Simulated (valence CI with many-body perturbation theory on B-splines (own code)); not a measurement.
Results of a calculation; reference values are marked as such.
## Cf⁶⁶⁺: what the settings do

Level of theory: valence CI with perturbative core correlation (CI+MBPT): four valence electrons over a frozen Dirac-Fock core [Ar] 3d10, a basis of 6 s, 6 p, 5 d, 3 f, 1 g functions for each j, with the one-electron correlation potential Σ1, the two-electron term Σ2, the three-electron term Σ3, Breit, model QED; selected CI, second order for the rest, scaled by the run's own slope (own B-spline code, finite nucleus).

The last digits are not significant, and no measured levels were compared; by estimate large intervals hold to a few tenths of a per cent, small ones and those within an open d or f shell to about a per cent.

The reference run has the lowest level (4s^2 4p1/2^2) J=0 and an ionisation energy of 5100.30 eV. Its largest variational space holds 9998 state functions.

Levels are named by their leading jj configuration (3d3/2^4 stands for four electrons in 3d with j = 3/2), which in mixed levels can hold well under half, so a name can repeat and another be missing.

Changed runs:
A. core polarisation of operators on → off
B. orbitals per symmetry with explicit Σ2 and valence Breit (the others get mean screening factors) 5 → 4
C. selection threshold (hartree) 2e-08 → 1e-06
D. highest l in the core sums 6 → 2 (bad on purpose)

Excitation energies of the reference run in cm⁻¹, and shifts in cm⁻¹:

```
                 Level  Reference  A      B     C      D
(4s^2 4p1/2 4p3/2) J=1    3509810  0    +11  -0.5  -2283
(4s^2 4p1/2 4p3/2) J=2    3559640  0   +2.8  -1.1  -1881
(4s 4p1/2^2 4p3/2) J=2    4848080  0   +1.8  -0.9  -2759
(4s 4p1/2^2 4p3/2) J=1    5019170  0   +9.3  -0.7  +1753
(4s^2 4p1/2 4d3/2) J=2    5448770  0   +3.9  -1.0   -729
(4s^2 4p1/2 4d3/2) J=1    5683600  0    +17  -1.2  +7772
(4s^2 4p1/2 4d5/2) J=2    6276170  0    +21  -1.9  +3455
(4s^2 4p1/2 4d5/2) J=3    6290260  0    +18  -1.0  +2436
(4s 4p1/2^2 4d3/2) J=1    6802130  0    +12  -0.8   -697
(4s 4p1/2^2 4d3/2) J=2    6851600  0   +7.7  -1.8   -426
    (4s^2 4p3/2^2) J=2    7109330  0    +25  -0.6  -4281
    (4s^2 4p3/2^2) J=0    7219580  0    +38  +0.1  -3443
Ionisation energy (eV)    5100.30  0  +0.01     0  -0.67
```

No effect on these energies: A.

Run times: 5 timed runs behind this needed 27 to 41 s of wall time each (median 39 s), on one thread of Arm Neoverse N1. The hosts were shared, so the times are rough.
